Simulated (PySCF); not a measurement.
# Computed data sheet: `C=C/C=C(\F)C(Cl)Cl`

Compound: C5H5Cl2F.
Structure used (GFN2-xTB), in Å, numbered top down from 1:
```xyz
13
C5H5Cl2F angstrom
C      2.5637    0.3991   -0.6103
C      1.5789   -0.0499    0.1620
C      0.1856    0.1021   -0.1779
C     -0.8283   -0.3359    0.5714
F     -0.6055   -0.9737    1.7434
C     -2.2802   -0.2056    0.2645
Cl    -2.7499    1.5145    0.1478
Cl    -2.6762   -1.0163   -1.2767
H      2.3657    0.9042   -1.5415
H      3.5972    0.2757   -0.3385
H      1.7920   -0.5553    1.0936
H     -0.0578    0.6042   -1.1023
H     -2.8897   -0.6625    1.0469
```

Structural features include: C=C double bond, C–F bond and C–Cl bond.

**GFN2-xTB geometry**

| Quantity | Value |
| --- | --- |
| Point group of the GFN2-xTB geometry | Cs |
| Rotational constants A, B, C of the GFN2-xTB geometry | 1.901, 0.788, 0.753 GHz |

From wB97X-D/def2-SVPD ground state and vertical TDDFT (core frozen in the response) (PySCF):

| Item | Value |
| --- | --- |
| Dipole moment | 1.14 D |
| HOMO energy | -8.79 eV |
| LUMO energy | -0.03 eV |
| HOMO–LUMO gap | 8.76 eV |
| Lowest singlet excitation | 5.22 eV (238 nm, f = 0.629) |
| Strongest line among the 8 lowest singlet transitions | S1 at 5.22 eV (238 nm, f = 0.629) |
| Lowest triplet excitation (Tamm–Dancoff) | 2.97 eV |
| Static isotropic polarisability | 95.8 au |
| Electronic spatial extent ⟨r²⟩ about the centre of nuclear charge | 1616 bohr² |

Monoisotopic mass from the formula: 153.9752 u.

No computed singlet falls in the visible range (750 to 380 nm, 1.65 to 3.26 eV); S1 lies 1.96 eV above its blue end. The principal polarisabilities are 77.8, 78.4 and 131.3 au; their mean is the isotropic value. The 8 singlets span 5.22 to 7.16 eV, and their oscillator strengths add up to 0.74. The polarisability is 14.20 Å³ as a volume (1 au = 0.148185 Å³), or 1.23 au for each of the 78 electrons. The largest Löwdin shares of the HOMO are 0.22 on C1, 0.21 on C4, 0.17 on C3 and 0.15 on C2. A dipole of 1.14 D is allowed in Cs, and pure rotational transitions are dipole-allowed. The dipole equals about 3.8 × 10⁻³⁰ C·m (1 D = 3.33564 × 10⁻³⁰ C·m). S1 lies 3.54 eV below the HOMO–LUMO gap; its leading configuration is HOMO→LUMO, weight 0.97.

One conformer (not necessarily the lowest) at the GFN2-xTB geometry, without solvent, vibrations or thermal averaging.

The TDDFT wB97X-D/def2-SVPD run behind this (13 atoms in its input) took 40 s of wall time on one thread (processor not recorded).
